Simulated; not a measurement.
A set of 12 reactions (β-hydride elimination), with CCSD(T)/CBS values in kJ/mol:

```tsv
reaction	ΔE
`C[CH2][Mg][OH]` → `[OH][MgH]` + `C=C`	116.0
`C[O][SnH2][OH]` → `[OH][SnH3]` + `C=O`	134.9
`CC(C)[O][InH][F]` → `[F][InH2]` + `CC(C)=O`	104.0
`CN(C)[Si]F` → `F[SiH]` + `C=NC`	262.8
`CCB(S)O[SiH3]` → `[SiH3]OBS` + `C=C`	149.0
`CN(C)B(F)S` → `FBS` + `C=NC`	231.6
`CO[SiH](Br)O[SiH3]` → `[SiH3]O[SiH2]Br` + `C=O`	225.5
`CC(C)OB(F)S` → `FBS` + `CC(C)=O`	202.9
`C[CH2][Ge][Cl]` → `[Cl][GeH]` + `C=C`	145.9
`C[N](C)[Ga]([F])[Br]` → `[F][GaH][Br]` + `C=NC`	156.2
`CC[SiH2]O` → `O[SiH3]` + `C=C`	142.7
`C[CH2][In]([F])[Cl]` → `[F][InH][Cl]` + `C=C`	134.6
```

Computed with an electronic-structure code on PBE0-D4/def2-TZVP structures; ΔE is electronic, products minus reactants. CCSD(T)/CBS is the MP2 limit (def2-TZVPP, def2-QZVPP) plus CCSD(T) − MP2 in def2-TZVPP, frozen cores. This one scheme is used for every species. Functionals use def2-TZVPP. B3LYP here is the variant with VWN-RPA as its local correlation; programs differ in this. def2 core potentials past Kr. For Br, Ga, Ge, In, Mg, Sn outer-core shells are correlated without core-valence functions, which leaves a few kJ/mol of doubt a bond. Scalar relativity is left out up to krypton. One conformer a species, not always the lowest.

Give the mean, mean absolute and largest difference (level minus CCSD(T)/CBS, kJ/mol) for: PBE-D4, r2SCAN-D4, B3LYP-D4, ωB97X-V, B2PLYP, r2SCAN, B3LYP, SCS-MP2/def2-TZVPP, CCSD/def2-TZVPP, CCSD(T)/def2-TZVPP, HF/def2-QZVPP, SCS-MP2/def2-QZVPP, HF/CBS(def2), MP2/CBS(def2). (Best estimate.)

The calculation gave: 
```tsv
level	mean	mean absolute	largest
PBE-D4	-2.0	8.7	-19.7
r2SCAN-D4	3.4	7.0	14.4
B3LYP-D4	-10.8	10.8	-25.5
ωB97X-V	2.1	5.7	-14.6
B2PLYP	-13.8	13.8	-25.7
r2SCAN	0.7	6.2	-17.1
B3LYP	-26.2	26.2	-43.4
SCS-MP2/def2-TZVPP	-6.3	6.3	-13.6
CCSD/def2-TZVPP	-7.1	7.1	-15.7
CCSD(T)/def2-TZVPP	-5.5	5.5	-13.5
HF/def2-QZVPP	-36.0	36.0	-56.2
SCS-MP2/def2-QZVPP	-3.5	3.6	-6.7
HF/CBS(def2)	-36.0	36.0	-56.1
MP2/CBS(def2)	13.1	13.1	18.9
```

The largest T1 diagnostic in the set is 0.016, for `[F][InH2]` (customary mark 0.02).

CCSD(T)/CBS is a level of theory with its own doubt, and the functionals carry their triple-zeta basis error, so these figures describe this set and don't rank the functionals.

Wall-clock times of runs on species here (3 to 15 atoms): PBE-D4/def2-TZVPP single point (27 runs), 0.4 to 8 s each on 2 to 4 threads, plus one NVIDIA H100 GPU for 6 of the runs; r2SCAN-D4/def2-TZVPP single point (27 runs), 0.75 to 11 s each on 2 to 4 threads, plus one NVIDIA H100 GPU for 6 of the runs; CCSD(T)/def2-TZVPP single point (27 runs), 0.75 s to 5.2 min each on 2 to 4 threads, plus one NVIDIA H100 GPU for 8 of the runs; PBE0-D4/def2-TZVP vibrational analysis (21 runs), 3.7 s to 3.2 min each on 2 to 4 threads, plus one NVIDIA H100 GPU for 2 of the runs. They ran on various AMD EPYC, Arm Neoverse and Intel Xeon processors (where recorded). Some hosts and some GPUs were shared, so the times are rough. The program was a development build.
